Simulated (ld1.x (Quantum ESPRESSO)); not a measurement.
Scattering properties, PAW potential for Au (Z = 79)

- Element: gold (Au)
- Generator: ld1.x (Quantum ESPRESSO) 7.5
- Type: PAW
- Functional: PBE
- Relativity: fully relativistic
- Frozen core: [Kr] 4d10 4f14
- Valence charge: 19
- Reference configuration: 5s2 5p6 5d10 6s0.5 6p0.5
- Partial waves: 5s (bound): rcut 1.20, rcutus 1.45 bohr; 6s (bound): rcut 1.20, rcutus 1.45 bohr; 5p (bound): rcut 1.65, rcutus 1.85 bohr; 6p (bound): rcut 1.65, rcutus 1.85 bohr; 5d (bound): rcut 2.05, rcutus 2.55 bohr; 5d channel at 0.25 Ry: rcut 2.05, rcutus 2.55 bohr
- Local potential: all-electron potential smoothed inside 2.50 bohr (lloc = -1)
- Core correction: Bessel-smoothed model core, default radius (core density twice the valence density)
- Augmentation charge: BESSEL, radius 0.85 bohr

Open shells are filled in proportion to 2j + 1 (rel_dist='average').

The phase is arctan(r·u′/u) with u = r·R(r), unwrapped; energies in Ry, scanned from -10 to 5 Ry. A pole is an energy at which the radial function vanishes at the test radius. The pseudo phase is shifted by a multiple of π to meet the all-electron one at the reference energy, and phase errors are pseudo minus all-electron; the curves can meet again beyond the range given. Levels narrower than the energy grid can be missing from the lists of poles.

```json
{"channel": "p1/2", "radius (bohr)": "2.75", "reference energy (Ry)": "-0.13", "poles, all-electron": "-5.34, 2.20", "poles, pseudo": "-5.34, 2.19", "unbroken range about the reference energy with phases within 0.05 rad": "the whole range", "phase error 1 Ry above the reference energy (rad)": "+0.000"}
{"channel": "p3/2", "radius (bohr)": "2.75", "reference energy (Ry)": "-0.09", "poles, all-electron": "-4.12, 2.79", "poles, pseudo": "-4.12, 2.79", "unbroken range about the reference energy with phases within 0.05 rad": "the whole range", "phase error 1 Ry above the reference energy (rad)": "+0.000"}
{"channel": "d3/2", "radius (bohr)": "2.75", "reference energy (Ry)": "-0.66", "poles, all-electron": "-0.42", "poles, pseudo": "-0.42, 4.68", "unbroken range about the reference energy with phases within 0.05 rad": "below 1.8", "phase error 1 Ry above the reference energy (rad)": "-0.000"}
{"channel": "d5/2", "radius (bohr)": "2.75", "reference energy (Ry)": "-0.55", "poles, all-electron": "-0.27", "poles, pseudo": "-0.27, 4.95", "unbroken range about the reference energy with phases within 0.05 rad": "below 2.0", "phase error 1 Ry above the reference energy (rad)": "-0.000"}
```

The ghost test of this file was not conclusive.

Phases in the d5/2 channel:

| E (Ry) | all-electron | pseudo |
| --- | --- | --- |
| -10.00 | 1.456 | 1.456 |
| -9.76 | 1.455 | 1.454 |
| -9.52 | 1.453 | 1.453 |
| -9.28 | 1.452 | 1.451 |
| -9.04 | 1.450 | 1.450 |
| -8.80 | 1.448 | 1.448 |
| -8.56 | 1.447 | 1.446 |
| -8.32 | 1.445 | 1.445 |
| -8.08 | 1.443 | 1.443 |
| -7.84 | 1.441 | 1.441 |
| -7.60 | 1.439 | 1.439 |
| -7.36 | 1.437 | 1.437 |
| -7.12 | 1.435 | 1.435 |
| -6.88 | 1.432 | 1.432 |
| -6.64 | 1.430 | 1.430 |
| -6.40 | 1.427 | 1.427 |
| -6.16 | 1.424 | 1.424 |
| -5.92 | 1.421 | 1.421 |
| -5.68 | 1.418 | 1.418 |
| -5.44 | 1.415 | 1.415 |
| -5.20 | 1.411 | 1.411 |
| -4.96 | 1.407 | 1.407 |
| -4.72 | 1.403 | 1.403 |
| -4.48 | 1.399 | 1.398 |
| -4.24 | 1.394 | 1.393 |
| -4.00 | 1.388 | 1.388 |
| -3.76 | 1.382 | 1.382 |
| -3.52 | 1.375 | 1.375 |
| -3.28 | 1.368 | 1.367 |
| -3.04 | 1.359 | 1.359 |
| -2.80 | 1.349 | 1.349 |
| -2.56 | 1.338 | 1.337 |
| -2.32 | 1.324 | 1.323 |
| -2.08 | 1.306 | 1.306 |
| -1.84 | 1.283 | 1.283 |
| -1.60 | 1.252 | 1.251 |
| -1.36 | 1.202 | 1.202 |
| -1.12 | 1.109 | 1.109 |
| -0.88 | 0.845 | 0.845 |
| -0.64 | -0.566 | -0.566 |
| -0.40 | -1.449 | -1.449 |
| -0.16 | -1.635 | -1.635 |
| 0.08 | -1.722 | -1.722 |
| 0.32 | -1.782 | -1.782 |
| 0.56 | -1.836 | -1.836 |
| 0.80 | -1.893 | -1.893 |
| 1.04 | -1.962 | -1.963 |
| 1.28 | -2.054 | -2.056 |
| 1.52 | -2.189 | -2.196 |
| 1.76 | -2.410 | -2.426 |
| 2.00 | -2.785 | -2.827 |
| 2.24 | -3.329 | -3.397 |
| 2.48 | -3.818 | -3.880 |
| 2.72 | -4.119 | -4.167 |
| 2.96 | -4.296 | -4.333 |
| 3.20 | -4.406 | -4.438 |
| 3.44 | -4.481 | -4.509 |
| 3.68 | -4.535 | -4.561 |
| 3.92 | -4.576 | -4.601 |
| 4.16 | -4.609 | -4.634 |
| 4.40 | -4.636 | -4.661 |
| 4.64 | -4.659 | -4.685 |
| 4.88 | -4.679 | -4.707 |

The calculation behind this took 2.2 s of wall time on one thread (processor not recorded).
